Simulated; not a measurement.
## Nudged elastic band run: CH5AlF2

The input (input.yaml):

```yaml
crystal:
  periodic: [false, false, false]
  atoms:
    - { symbol: Al, position_ang: [0.017242, -0.071034, 0.416383] }
    - { symbol: C, position_ang: [0.030227, 0.337801, 2.299079] }
    - { symbol: H, position_ang: [-0.908527, 0.037484, 2.792346] }
    - { symbol: H, position_ang: [0.865837, -0.158956, 2.819152] }
    - { symbol: H, position_ang: [0.150404, 1.421316, 2.46998] }
    - { symbol: F, position_ang: [1.431809, -0.228492, -0.446796] }
    - { symbol: F, position_ang: [-1.384067, -0.021329, -0.48746] }
    - { symbol: H, position_ang: [-0.660498, -2.168261, 0.345125] }
    - { symbol: H, position_ang: [0.029374, -2.292227, 0.647891] }
basis:
  gaussian: { orbitals: def2-SVP }
hamiltonian:
  xc: r2scan
neb:
  order_check: false
  images: 5
  f_tol: 0.2
  max_iterations: 60
  final_atoms:
    - { symbol: Al, position_ang: [-0.10521443, -0.60126569, -0.16372306] }
    - { symbol: C, position_ang: [-0.00229499, -0.17228598, 2.37966165] }
    - { symbol: H, position_ang: [-0.92795007, 0.39736813, 2.51787462] }
    - { symbol: H, position_ang: [0.53823849, -0.28819846, 3.32817843] }
    - { symbol: H, position_ang: [0.67893017, 0.37155348, 1.70223039] }
    - { symbol: F, position_ang: [1.21295243, 0.35964371, -0.51994133] }
    - { symbol: F, position_ang: [-1.59287816, 0.14387189, -0.16501238] }
    - { symbol: H, position_ang: [0.01234617, -2.15956513, -0.26166062] }
    - { symbol: H, position_ang: [-0.24232863, -1.19481994, 2.0380923] }
  initial_path:
    images:
      - { positions_ang: [[0.017242, -0.071034, 0.416383], [0.030227, 0.337801, 2.299079], [-0.908527, 0.037484, 2.792346], [0.865837, -0.158956, 2.819152], [0.150404, 1.421316, 2.46998], [1.431809, -0.228492, -0.446796], [-1.384067, -0.021329, -0.48746], [-0.660498, -2.168261, 0.345125], [0.029374, -2.292227, 0.647891]] }
      - { positions_ang: [[0.0104944, -0.07311796, 0.27096986], [0.02316028, 0.24823933, 2.29788215], [-0.93617698, -0.0438272, 2.75801568], [0.83451712, -0.3141519, 2.78164514], [0.18441681, 1.31703788, 2.5132362], [1.43988441, -0.20056095, -0.58782136], [-1.41297744, -0.05305903, -0.61045658], [-0.5251471, -2.03997896, 0.45575314], [-0.0463705, -1.98427921, 0.97647578]] }
      - { positions_ang: [[0.0037468, -0.07520192, 0.12555672], [0.01609355, 0.15867766, 2.29668529], [-0.96382695, -0.1251384, 2.72368536], [0.80319723, -0.46934779, 2.74413828], [0.21842962, 1.21275975, 2.5564924], [1.44795983, -0.17262991, -0.72884671], [-1.44188789, -0.08478906, -0.73345317], [-0.38979619, -1.91169692, 0.56638128], [-0.12211501, -1.67633142, 1.30506056]] }
      - { positions_ang: [[-0.0030008, -0.07728588, -0.01985643], [0.00902683, 0.06911599, 2.29548844], [-0.99147693, -0.2064496, 2.68935503], [0.77187735, -0.62454369, 2.70663142], [0.25244244, 1.10848163, 2.59974861], [1.45603524, -0.14469886, -0.86987207], [-1.47079833, -0.11651908, -0.85644975], [-0.25444529, -1.78341488, 0.67700942], [-0.19785951, -1.36838362, 1.63364534]] }
      - { positions_ang: [[-0.03707201, -0.25194582, -0.06781197], [0.00525289, -0.01135134, 2.32354617], [-0.97030131, -0.00517702, 2.63219489], [0.69399773, -0.51242861, 2.91381376], [0.39460502, 0.86283891, 2.30057587], [1.37500764, 0.02341533, -0.75322849], [-1.51149161, -0.02972209, -0.62597063], [-0.1655148, -1.9087983, 0.36411941], [-0.21268255, -1.31052906, 1.76846099]] }
      - { positions_ang: [[-0.07114322, -0.42660575, -0.11576752], [0.00147895, -0.09181866, 2.35160391], [-0.94912569, 0.19609555, 2.57503476], [0.61611811, -0.40031354, 3.12099609], [0.5367676, 0.6171962, 2.00140313], [1.29398003, 0.19152952, -0.63658491], [-1.55218488, 0.0570749, -0.39549151], [-0.07658431, -2.03418171, 0.05122939], [-0.22750559, -1.2526745, 1.90327664]] }
      - { positions_ang: [[-0.10521443, -0.60126569, -0.16372306], [-0.00229499, -0.17228598, 2.37966165], [-0.92795007, 0.39736813, 2.51787462], [0.53823849, -0.28819846, 3.32817843], [0.67893017, 0.37155348, 1.70223039], [1.21295243, 0.35964371, -0.51994133], [-1.59287816, 0.14387189, -0.16501238], [0.01234617, -2.15956513, -0.26166062], [-0.24232863, -1.19481994, 2.0380923]] }
```

Command:

```bash
$ dft run input.yaml --threads 2 --pin off --max-ram 3072MiB --backend cpu --events-out ev --progress --plain --runs-dir out
```

Output, in part (warnings, iteration lines, the closing report on the highest movable image, with atoms numbered from 0):

```
NEB end point (image 0): max|allowed force component| = 2.064e-2 eV/Å (the criterion of neb.relax_end_points is 4.000e-2)
NEB end point (image 6): max|allowed force component| = 9.871e-3 eV/Å (the criterion of neb.relax_end_points is 4.000e-2)
NEB iter   1: max|band force component| = 8.315e0 eV/Å  barrier→ = 3.3459 eV  barrier← = 3.6192 eV  Δτ_max = 0.2000 Å  (183 SCF iters)
NEB iter   2: max|band force component| = 2.688e0 eV/Å  barrier→ = 1.3750 eV  barrier← = 1.6483 eV  Δτ_max = 0.2000 Å  (155 SCF iters)
NEB iter   3: max|band force component| = 2.024e0 eV/Å  barrier→ = 1.1889 eV  barrier← = 1.4622 eV  Δτ_max = 0.2000 Å  (156 SCF iters)
NEB iter   4: max|band force component| = 8.598e-1 eV/Å  barrier→ = 1.2592 eV  barrier← = 1.5325 eV  Δτ_max = 0.1017 Å  (143 SCF iters)
NEB iter   5: max|band force component| = 5.179e-1 eV/Å  barrier→ = 1.2537 eV  barrier← = 1.5270 eV  Δτ_max = 0.0382 Å  (139 SCF iters)
NEB iter   6: max|band force component| = 7.505e-1 eV/Å  barrier→ = 1.2086 eV  barrier← = 1.4819 eV  CI = image 3  Δτ_max = 0.1916 Å  (140 SCF iters)
NEB iter   7: max|band force component| = 5.716e-1 eV/Å  barrier→ = 1.3165 eV  barrier← = 1.5898 eV  CI = image 3  Δτ_max = 0.0654 Å  (147 SCF iters)
NEB iter   8: max|band force component| = 1.268e-1 eV/Å  barrier→ = 1.3056 eV  barrier← = 1.5789 eV  CI = image 3  Δτ_max = 0.0000 Å  (272 SCF iters)
Total energy: -13140.68408652 eV, -482.9112331040 hartree
Atom 0 at    -0.060422    -0.345628     0.147985 Å, force    -0.077492    -0.012050     0.019856 eV/Å
Atom 1 at    -0.043622    -0.070678     2.196760 Å, force    -0.019082     0.112660    -0.094023 eV/Å
Atom 2 at    -1.051682     0.084520     2.607150 Å, force    -0.015599    -0.018630     0.024952 eV/Å
Atom 3 at     0.596592    -0.548581     2.951349 Å, force     0.024649    -0.037622     0.052922 eV/Å
Atom 4 at     0.421428     0.926998     2.032211 Å, force    -0.004471    -0.046650    -0.007627 eV/Å
Atom 5 at     1.367617     0.092710    -0.574250 Å, force     0.013883    -0.025389     0.009349 eV/Å
Atom 6 at    -1.511375     0.115155    -0.513665 Å, force     0.018622     0.011473    -0.002201 eV/Å
Atom 7 at    -0.083613    -2.031176     0.579391 Å, force     0.016981     0.011636    -0.063899 eV/Å
Atom 8 at    -0.063122    -1.367018     1.428770 Å, force     0.042508     0.004572     0.060673 eV/Å
Dipole moment:     0.034006    -0.128831     0.598659 e Å
```

It converged. The threshold of 0.2 eV/Å is loose, so the images may lie well off the minimum-energy path. Another band between the same ends (5 images) ends at a top of the same energy, where a vibrational analysis finds 1 clearly imaginary mode. The orbitals stay closed-shell, which can raise the energy where a bond breaks towards radicals; this wasn't checked here.

Final band (atoms are numbered from 1 in the order of the input):

```json
{"image": "0", "path coordinate (Å)": "0.00", "energy (eV)": "0.00", "Al1–C2 (Å)": "1.93", "H8–H9 (Å)": "0.76", "Al1–H8 (Å)": "2.21"}
{"image": "1", "path coordinate (Å)": "0.69", "energy (eV)": "0.04", "Al1–C2 (Å)": "1.93", "H8–H9 (Å)": "0.76", "Al1–H8 (Å)": "2.22"}
{"image": "2", "path coordinate (Å)": "1.38", "energy (eV)": "0.33", "Al1–C2 (Å)": "1.93", "H8–H9 (Å)": "0.78", "Al1–H8 (Å)": "2.07"}
{"image": "3", "path coordinate (Å)": "2.07", "energy (eV)": "1.31", "Al1–C2 (Å)": "2.07", "H8–H9 (Å)": "1.08", "Al1–H8 (Å)": "1.74"}
{"image": "4", "path coordinate (Å)": "2.68", "energy (eV)": "0.14", "Al1–C2 (Å)": "2.37", "H8–H9 (Å)": "1.69", "Al1–H8 (Å)": "1.59"}
{"image": "5", "path coordinate (Å)": "3.30", "energy (eV)": "-0.24", "Al1–C2 (Å)": "2.57", "H8–H9 (Å)": "2.25", "Al1–H8 (Å)": "1.57"}
{"image": "6", "path coordinate (Å)": "3.91", "energy (eV)": "-0.27", "Al1–C2 (Å)": "2.58", "H8–H9 (Å)": "2.51", "Al1–H8 (Å)": "1.57"}
```

Time of the run: 110 s on 2 threads of Arm Neoverse V1 (shared host), peak memory 0.14 GiB.
